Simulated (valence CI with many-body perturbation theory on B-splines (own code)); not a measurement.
**Lv103+: fill in the table**

Computed by configuration interaction combined with many-body perturbation theory (CI+MBPT): three valence electrons over a frozen Dirac-Fock core [Ne], a basis of 11 s, 11 p, 9 d, 7 f, 5 g, 2 h, 1 i functions for each j, with the one-electron correlation potential Σ1, the two-electron term Σ2, the three-electron term Σ3, Breit, model QED; selected CI, second order for the rest (own B-spline code, finite nucleus).

The last digits are not significant, and no measured levels were compared; by estimate large intervals hold to a few tenths of a per cent, small ones and those within an open d or f shell to about a per cent. The start configuration was taken from a lighter ion of the sequence.

```tsv
Level	E (Ry)
(3s^2 3p1/2) J=1/2	0.00
(3s 3p1/2^2) J=1/2	24.16
(3s^2 3p3/2) J=3/2	273.55
(3s 3p1/2 3p3/2) J=3/2 [a]	293.15
(3s 3p1/2 3p3/2) J=5/2	295.58
(3s 3p1/2 3p3/2) J=3/2 [b]	?
(3s 3p1/2 3p3/2) J=1/2	?
(3s^2 3d3/2) J=3/2	304.82
(3s 3p1/2 3d3/2) J=3/2 [a]	?
(3p1/2^2 3p3/2) J=3/2	322.53
(3s 3p1/2 3d3/2) J=5/2	?
(3s 3p1/2 3d3/2) J=1/2	?
(3s 3p1/2 3d3/2) J=3/2 [b]	?
(3p1/2^2 3d3/2) J=3/2	349.53
(3s^2 3d5/2) J=5/2	350.30
(3s 3p1/2 3d5/2) J=5/2 [a]	370.31
(3s 3p1/2 3d5/2) J=7/2	372.44
(3s 3p1/2 3d5/2) J=5/2 [b]	373.93
(3s 3p1/2 3d5/2) J=3/2	374.22
(3p1/2^2 3d5/2) J=5/2	399.23
```

Levels are named by their leading jj configuration (3d3/2^4 stands for four electrons in 3d with j = 3/2), which in mixed levels can hold well under half, so a name can repeat and another be missing. Letters in brackets count levels of one name in rising energy.

(1) The levels stand in rising order. What does the calculation give for the missing energies?

## Answers

(1) (3s 3p1/2 3p3/2) J=3/2 [b] 297.74; (3s 3p1/2 3p3/2) J=1/2 299.56; (3s 3p1/2 3d3/2) J=3/2 [a] 320.07; (3s 3p1/2 3d3/2) J=5/2 322.91; (3s 3p1/2 3d3/2) J=1/2 327.13; (3s 3p1/2 3d3/2) J=3/2 [b] 328.87.

The run behind this took 1.8 min of wall time on one thread of Intel Xeon at 2.6 GHz (Ice Lake). The host was shared, so the time is rough.
